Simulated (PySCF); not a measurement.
These compounds are isomers of formula C₇H₁₄.

A. `InChI=1S/C7H14/c1-5-7(4)6(2)3/h5-6H,1-4H3/b7-5-`
B. 2,3-dimethyl-2-pentene (SMILES C(=C(CC)C)(C)C)
C. `C=C(C)C(C)(C)C`

Spectrum 1. ¹H NMR (500 MHz, computed): δ 5.56 (q, 1H), 2.64 (sept, 1H), 1.74 (d, 3H), 1.70 (s, 3H), 1.00 (d, 6H). ¹³C{¹H} NMR (computed): δ 151.8 (C), 124.4 (CH), 32.7 (CH), 22.0 (CH3), 20.9 (CH3), 14.3 (CH3).

Spectrum 2. ¹H NMR (500 MHz, computed): δ 5.09 (m, 1H), 5.00 (m, 1H), 1.92 (s, 3H), 1.11 (s, 9H). ¹³C{¹H} NMR (computed): δ 163.5 (C), 114.0 (CH2), 37.9 (C), 31.1 (CH3), 23.2 (CH3).

Spectrum 3. ¹H NMR (500 MHz, computed): δ 2.14 (q, 2H), 1.82 (s, 3H), 1.73 (s, 3H), 1.66 (s, 3H), 0.95 (t, 3H). ¹³C{¹H} NMR (computed): δ 138.3 (C), 131.9 (C), 33.3 (CH2), 23.1 (CH3), 22.6 (CH3), 22.2 (CH3), 16.0 (CH3).

- GFN2-xTB geometry
- NMR shieldings at PBE0/pcSseg-1/GIAO
- code: PySCF
- non-relativistic, isolated molecule, one averaged value for each set of equivalent atoms, single conformer

References, each an isolated molecule treated in the same way: TMS for ¹H (31.72 ppm), ¹³C (186.93 ppm). Where no couplings were computed, multiplicities follow the n + 1 count of equivalent neighbours, and m marks all less simple cases (inequivalent or close neighbours, rings, F or P nearby). Shifts are as computed. Against solution values, carbons near 30 ppm lie about +3 ppm off and those near 130 ppm about +5 ppm (rms about the fit 2.1 ppm; single classes can miss by 10 ppm). Of 1328 compounds with measured shifts, 309 miss one by over three times the rms of a fit or turn the order of signals round; such compounds aren't used in these exercises. Signals without a measured value on file couldn't be tested in this way; 1H shifts scatter by 0.2 ppm about their fit, and single ones miss by 0.5 ppm.

Problem. Which spectrum belongs to which compound?

Solution. 1–A, 2–C, 3–B.

- Spectrum 1 (A): 6 ¹³C signals; δC 151.8 is a fully substituted alkene carbon; δC 124.4 is an alkene CH.
- Spectrum 2 (C): 5 ¹³C signals; δC 163.5 is a fully substituted alkene carbon; δC 114.0 is a terminal =CH2 carbon.
- Spectrum 3 (B): 7 ¹³C signals; δC 138.3 is a fully substituted alkene carbon; δC 131.9 is a fully substituted alkene carbon.

Cost: 3 timed runs behind this (PBE0/pcSseg-1 NMR shielding; inputs of 21 atoms) took 23 to 41 s of wall time each, on one thread of Arm Neoverse V2 or Intel Xeon Platinum 8488C. The hosts were shared with other jobs, which can slow a run.
